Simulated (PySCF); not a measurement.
# Telling isomers of C₆H₁₁NSi apart by NMR

All values are calculated (PySCF): GIAO PBE0/pcSseg-1 shieldings, structure optimised with GFN2-xTB. Non-relativistic, one computed conformer, no solvent, equivalent nuclei averaged.

References, each an isolated molecule treated in the same way: TMS for ¹H (σ = 31.72 ppm) and ¹³C (σ = 186.93 ppm). Where no couplings were computed, multiplicities follow the n + 1 count of equivalent neighbours, and m marks all less simple cases (inequivalent or close neighbours, rings, F or P nearby). Shifts are as computed. Against solution values, carbons near 30 ppm lie about +3 ppm off and those near 130 ppm about +5 ppm. Of 1309 compounds with measured shifts, 239 miss one by over three times the rms of a fit or turn the order of signals round; such compounds aren't used in these exercises.

(1) Tabulate the signals of `C#CC/C=N\[SiH](C)C`, `C=C1CN([SiH2]C)C1=C`, `C[SiH2]C/C=C\CC#N`, `C=N[C@]1(C(=C)C)C[SiH2]1`, `C=NC/C(C)=C1\C[SiH2]1` and their relative energies.

(2) What is the quickest way to tell C=C1CN([SiH2]C)C1=C from C[SiH2]C/C=C\CC#N?

(3) What is the quickest way to tell C#CC/C=N\[SiH](C)C from C=N[C@]1(C(=C)C)C[SiH2]1?

(4) What is the quickest way to tell C=C1CN([SiH2]C)C1=C from C=N[C@]1(C(=C)C)C[SiH2]1?

Results:

(1) 
```json
{"SMILES": "C#CC/C=N\\[SiH](C)C", "carbon types": "1×C 2×CH 1×CH2 2×CH3", "δC": "170.9, 81.5, 80.0, 32.8, -0.7", "δH": "8.48 (t, 1H), 5.48 (sept, 1H), 3.14 (m, 2H), 1.68 (t, 1H), 0.22 (d, 6H)", "E rel. (kcal/mol)": "17.5"}
{"SMILES": "C=C1CN([SiH2]C)C1=C", "carbon types": "2×C 3×CH2 1×CH3", "δC": "160.0, 150.8, 108.9, 77.6, 55.9, -8.6", "δH": "5.60 (br s, 1H), 5.10 (br s, 1H), 4.96 (q, 2H), 4.32 (br s, 1H), 4.13 (s, 2H), 3.99 (br s, 1H), 0.21 (t, 3H)", "E rel. (kcal/mol)": "9.7"}
{"SMILES": "C[SiH2]C/C=C\\CC#N", "carbon types": "1×C 2×CH 2×CH2 1×CH3", "δC": "140.2, 123.4, 122.8, 18.6, 16.1, -5.7", "δH": "6.21 (m, 1H), 5.55 (m, 1H), 4.31 (m, 2H), 2.99 (d, 2H), 1.78 (m, 2H), 0.20 (t, 3H)", "E rel. (kcal/mol)": "0.0"}
{"SMILES": "C=N[C@]1(C(=C)C)C[SiH2]1", "carbon types": "2×C 3×CH2 1×CH3", "δC": "147.8, 144.7, 129.4, 62.6, 21.4, 15.6", "δH": "7.40 (d, 1H), 7.06 (d, 1H), 5.77 (br s, 1H), 5.31 (br s, 1H), 3.01 (m, 1H), 2.98 (m, 1H), 1.79 (s, 3H), 1.76 (m, 1H), 1.29 (m, 1H)", "E rel. (kcal/mol)": "39.9"}
{"SMILES": "C=NC/C(C)=C1\\C[SiH2]1", "carbon types": "2×C 3×CH2 1×CH3", "δC": "154.9, 154.7, 127.2, 73.4, 28.6, -0.5", "δH": "7.80 (d, 1H), 7.20 (d, 1H), 4.55 (s, 2H), 3.18 (m, 2H), 2.45 (s, 3H), 1.10 (m, 2H)", "E rel. (kcal/mol)": "44.0"}
```

Energies are electronic energies at PBE0/pcSseg-1 on these geometries, without zero-point or thermal terms, each for the one conformer computed, which needn't be the lowest.

(2) Both give the same number of carbon signals, but DEPT or the intensities differ. The first has a terminal =CH2 carbon at 108.9 ppm, the second an alkene CH at 140.2 ppm. Their most deshielded carbons lie at 160.0 and 140.2 ppm. In the proton spectra the most deshielded non-exchanging signals are 5.60 (br s, 1H) and 6.21 (m, 1H).

(3) Count the carbon signals: 5 against 6. The first has a C=N carbon (CH) at 170.9 ppm, the second a fully substituted alkene carbon (C) at 147.8 ppm. In the proton spectra the most deshielded non-exchanging signals are 8.48 (t, 1H) and 7.40 (d, 1H).

(4) Both give the same number of carbon signals, with the same numbers of each carbon type, so the positions decide. The first has a β carbon of an enol-ether or enamine type C=C (CH2) at 77.6 ppm, the second a three-membered-ring carbon (C) at 62.6 ppm. Their most deshielded carbons lie at 160.0 and 147.8 ppm. In the proton spectra the most deshielded non-exchanging signals are 5.60 (br s, 1H) and 7.40 (d, 1H).

Time and hardware: 5 timed runs behind this (PBE0/pcSseg-1 NMR shielding; inputs of 19 atoms) took 24 to 75 s of wall time each (median 62 s), on one thread of various AMD EPYC and Arm Neoverse processors. The hosts were shared, so the times are rough.
